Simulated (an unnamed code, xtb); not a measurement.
One start relaxed at several levels (xtb for GFN2-xTB, else the unnamed code in def2-TZVP; the unnamed code runs unrestricted): Ti(OH)4 (intended: bonds 4 H–O, 4 O–Ti), bond O8-H9 stretched by 1.4 A.

```xyz
9

Ti    -0.0470    -0.0405    -0.1660
O     -0.1705     0.2154    -1.8656
H     -0.4435     0.8530    -2.5275
O      0.3038     1.4220     0.6831
H     -0.2693     1.9675     1.2300
O     -1.5769    -0.6091     0.4412
H     -1.9161    -1.4981     0.2963
O      1.1557    -1.2439     0.1994
H      2.9639    -1.0668     1.7090
```
Charge 0, spin multiplicity 3.

Bonds are judged by distance (1.2 times the sum of covalent radii, 1.32 for bridging hydrogen, 1.5 where pieces are held stiffly; atoms across a flat four-ring of two O, N, S or halogen bridges, and doubly bridged s-block atoms, are not joined).

The multiplicity alone is fixed; the levels may sit in different spatial states.

| level | first stationary point | lowering from it (kcal/mol) | final structure | point group | O–Ti bonds (Å) | O–H bonds (Å) | lowest mode (cm⁻¹) | rough cost (core-s, shared machine) |
|---|---|---|---|---|---|---|---|---|
| GFN2-xTB | minimum | 0.0 | lost O–H; formed Ti–H (bonds: 3 H–O, 1 H–Ti, 4 O–Ti) | C1 | 1.717 to 1.851 | 0.958 to 0.964 | 80 | - |
| PBE | very flat minimum (lowest mode 6i cm⁻¹; its symmetry is not resolved) | 0.0 | separated H3O4Ti + H (closest contact O···H 3.4 Å) | C1 | 1.792 to 1.852 | 0.969 to 0.973 | 6i | 1000 |
| PBE0 | not proven a minimum (small imaginary modes left: 12i cm⁻¹) | 0.0 | separated H3O4Ti + H (closest contact O···H 3.7 Å) | C1 | 1.793 to 1.835 | 0.957 to 0.959 | 12i | 2000 |

The multiplicity was held at 3; other spin states were not compared, and one may lie lower.
GFN2-xTB: Another start of this set ends 6.55 kcal/mol lower at this level (the intended structure, bonds 4 H–O, 4 O–Ti; C2).
GFN2-xTB: This xTB method has no spin polarisation; the multiplicity only sets the occupations.
PBE: Another start of this set ends 31.5 kcal/mol lower at this level (the intended structure, bonds 4 H–O, 4 O–Ti; C1).
PBE, PBE0: At the end point <S²> = 2.01.
PBE, PBE0: Which piece holds the spin is not read from the run.
PBE, PBE0: Distances between the pieces and their soft modes are only loosely converged.
PBE0: Another start of this set ends 38.9 kcal/mol lower at this level (the intended structure, bonds 4 H–O, 4 O–Ti; C1).
